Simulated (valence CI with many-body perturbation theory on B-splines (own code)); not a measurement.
**Og69+: calculated level list**

Method: relativistic CI+MBPT: three valence electrons over a frozen Dirac-Fock core [Kr] 4d10, a basis of 7 s, 7 p, 7 d, 7 f, 4 g, 2 h functions for each j, with the one-electron correlation potential Σ1 (screened to all orders), the two-electron term Σ2, the three-electron term Σ3, Breit, model QED; selected single and double excitations, second order for the rest, scaled by the run's own slope (own B-spline code, finite nucleus).

No measured spectrum was set against this ion. As an estimate, large intervals hold to a few tenths of a per cent, small ones and those within an open d or f shell to about a per cent. The list stops below the first excitations out of the core. Only levels of the ground parity were solved; by the run's estimate the other parity begins above the list, which can be wrong where configurations are misplaced. The start configuration was taken from a lighter ion of the sequence.

Levels 1 to 41 of 41, with energies above the lowest level, (4f5/2^3) J=9/2. "Leading %" is the weight of the configuration and term that name the level; weights of strongly mixed levels are sums over their largest components and can fall short. In the jj column 3d3/2^4 stands for four electrons in 3d with j = 3/2. Lifetimes count E1, E2, E3, M1 and M2 decay at the calculated energies, and are blank where another channel may lead or the interval is too uncertain; long ones can be off by a factor of two.

```tsv
No.	Configuration	Term	J	E (eV)	Leading %	Leading jj	Lifetime	Second component
1	4f3	4I°	9/2	0.00	53	4f5/2^3 (99 %)		37 % 4f3 2H°
2	4f3	2D°	3/2	11.22	46	4f5/2^3 (99 %)		28 % 4f3 4F°
3	4f3	2F°	5/2	18.67	42	4f5/2^3 (99 %)	28.1 ms	36 % 4f3 4G°
4	4f3	4I°	11/2	56.80	83	4f5/2^2 4f7/2 (100 %)	383 ns	15 % 4f3 2H°
5	4f3	2G°	9/2	62.20	35	4f5/2^2 4f7/2 (99 %)	674 ns	34 % 4f3 4I°
6	4f3	2K°	13/2	66.55	62	4f5/2^2 4f7/2 (99 %)	204 μs	22 % 4f3 4I°
7	4f3	4F°	5/2	66.87	62	4f5/2^2 4f7/2 (100 %)	668 ns	24 % 4f3 2D°
8	4f3	2G°	7/2	67.26	54	4f5/2^2 4f7/2 (100 %)	2.35 μs	25 % 4f3 4G°
9	4f3	4F°	3/2	67.34	34	4f5/2^2 4f7/2 (100 %)	706 ns	32 % 4f3 4S°
10	4f3	2L°	15/2	71.34	56	4f5/2^2 4f7/2 (99 %)		36 % 4f3 2K°
11	4f3	4G°	7/2	72.87	54	4f5/2^2 4f7/2 (99 %)	540 ns	23 % 4f3 2F°
12	4f3	4D°	5/2	75.47	38	4f5/2^2 4f7/2 (99 %)	594 ns	30 % 4f3 2D°
13	4f3	4D°	1/2	75.56	68	4f5/2^2 4f7/2 (100 %)	882 ns	32 % 4f3 2P°
14	4f3	4D°	3/2	75.64	41	4f5/2^2 4f7/2 (99 %)		38 % 4f3 2D°
15	4f3	2I°	11/2	75.81	46	4f5/2^2 4f7/2 (100 %)	17.0 μs	43 % 4f3 2H°
16	4f3	2H°	9/2	80.91	40	4f5/2^2 4f7/2 (97 %)		36 % 4f3 2G°
17	4f3	2F°	7/2	98.78	50	4f5/2^2 4f7/2 (96 %)	5.24 μs	27 % 4f3 4D°
18	4f3	4I°	13/2	117.50	77	4f5/2 4f7/2^2 (99 %)	249 ns	21 % 4f3 2K°
19	4f3	2H°	9/2	123.64	41	4f5/2 4f7/2^2 (100 %)	307 ns	36 % 4f3 4F°
20	4f3	4I°	15/2	125.06	44	4f5/2 4f7/2^2 (97 %)	539 ns	36 % 4f3 2L°
21	4f3	2H°	11/2	125.21	61	4f5/2 4f7/2^2 (99 %)	536 ns	23 % 4f3 4G°
22	4f3	4F°	7/2	125.76	54	4f5/2 4f7/2^2 (100 %)	326 ns	38 % 4f3 2G°
23	4f3	4S°	3/2	127.41	43	4f5/2 4f7/2^2 (100 %)	326 ns	28 % 4f3 2D°
24	4f3	4G°	9/2	130.69	56	4f5/2 4f7/2^2 (99 %)	333 ns	24 % 4f3 2H°
25	4f3	2D°	5/2	130.81	65	4f5/2 4f7/2^2 (99 %)	528 ns	24 % 4f3 4F°
26	4f3	2P°	1/2	133.60	68	4f5/2 4f7/2^2 (100 %)	519 ns	32 % 4f3 4D°
27	4f3	2I°	11/2	133.74	40	4f5/2 4f7/2^2 (99 %)	613 ns	32 % 4f3 2H°
28	4f3	2I°	13/2	134.00	82	4f5/2 4f7/2^2 (100 %)	942 ns	17 % 4f3 2K°
29	4f3	2L°	17/2	135.11	100	4f5/2 4f7/2^2 (100 %)	1.04 μs	
30	4f3	2D°	3/2	136.86	45	4f5/2 4f7/2^2 (99 %)	299 ns	42 % 4f3 4D°
31	4f3	2F°	5/2	138.64	46	4f5/2 4f7/2^2 (100 %)	258 ns	29 % 4f3 4D°
32	4f3	4D°	7/2	140.31	50	4f5/2 4f7/2^2 (96 %)	433 ns	26 % 4f3 2F°
33	4f3	2G°	9/2	145.02	66	4f5/2 4f7/2^2 (98 %)	823 ns	29 % 4f3 2H°
34	4f3	2G°	7/2	149.57	51	4f5/2 4f7/2^2 (98 %)	756 ns	40 % 4f3 2F°
35	4f3	2F°	5/2	163.44	76	4f5/2 4f7/2^2 (96 %)	544 ns	18 % 4f3 2D°
36	4f3	4I°	15/2	181.12	49	4f7/2^3 (98 %)	253 ns	43 % 4f3 2K°
37	4f3	2G°	9/2	186.73	49	4f7/2^3 (99 %)	247 ns	29 % 4f3 4F°
38	4f3	2H°	11/2	190.44	50	4f7/2^3 (99 %)	246 ns	37 % 4f3 4G°
39	4f3	2D°	3/2	191.53	42	4f7/2^3 (100 %)	241 ns	39 % 4f3 2P°
40	4f3	2D°	5/2	202.59	46	4f7/2^3 (96 %)	240 ns	35 % 4f3 2F°
41	4f3	2F°	7/2	208.70	59	4f7/2^3 (98 %)	202 ns	19 % 4f3 2G°
```

The ionisation energy to 4f2 3H_4 of the next ion comes out as 4918.8 eV. All 41 levels together are meant to be complete up to 358.48 eV.

The calculation behind this needed 36 s (wall time) on one thread of Intel Xeon at 2.3 GHz. The host was shared, so the time is rough.
